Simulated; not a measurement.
Consider the formal exchange of groups at the Sn–Cl bond: `[Cl][SnH3]` + `CCOBO` → `OB[O][SnH3]` + `CCCl`.

Gas-phase electronic energies from the program, PBE0-D4/def2-TZVP geometries. CCSD(T)/CBS is the MP2 limit (def2-TZVPP, def2-QZVPP) plus CCSD(T) − MP2 in def2-TZVPP, frozen cores. DFT in def2-TZVPP. B3LYP here is the variant with VWN-RPA as its local correlation; programs differ in this. def2 core potentials past Kr. For Sn outer-core shells are correlated without core-valence functions, which leaves a few kJ/mol of doubt a bond. Each species was taken in one conformer, which may not be the lowest.

Problem. Is it downhill or uphill in electronic energy at CCSD(T)/CBS, and by how much? (Estimate.)

Solution. The calculation gave: Uphill: ΔE = +33.7 kJ/mol.

Problem. What do these levels give: PBE-D4, B3LYP-D4, ωB97X-V, B3LYP, CCSD(T)/def2-TZVPP, SCS-MP2/def2-QZVPP? (An estimate is asked.)

Solution. The program gave: PBE-D4 39.1, B3LYP-D4 41.0, ωB97X-V 41.1, B3LYP 44.1, CCSD(T)/def2-TZVPP 34.9, SCS-MP2/def2-QZVPP 32.2 kJ/mol.

Largest T1 diagnostic among the species: 0.014.

From PBE to PBE0 (25 % exact exchange), in def2-TZVPP and without D4, ΔE moves by +4.6 kJ/mol. In def2-TZVPP, CCSD(T) changes the Hartree–Fock value by −19.3 kJ/mol (the triples alone add −3.3 kJ/mol) and MP2 changes it by −22.5 kJ/mol. The D4 term adds −3.1 kJ/mol with B3LYP and −1.4 kJ/mol with PBE0; it sums over pairs of atoms, weighted by their polarisabilities, and B3LYP, whose exchange is more repulsive, gets the larger term.

Wall times of runs on species here (5 to 12 atoms): PBE-D4/def2-TZVPP single point (4 runs), 1.1 to 2.8 s each; B3LYP-D4/def2-TZVPP single point (4 runs), 1.4 to 4 s each; PBE0-D4/def2-TZVP relaxation (4 runs), 5.5 to 20 s each; CCSD(T)/def2-TZVPP single point (4 runs), 5.5 s to 2.7 min each. They ran on 2 to 4 threads of Arm Neoverse V1 (where recorded). Some hosts were shared, and the program was a development build.
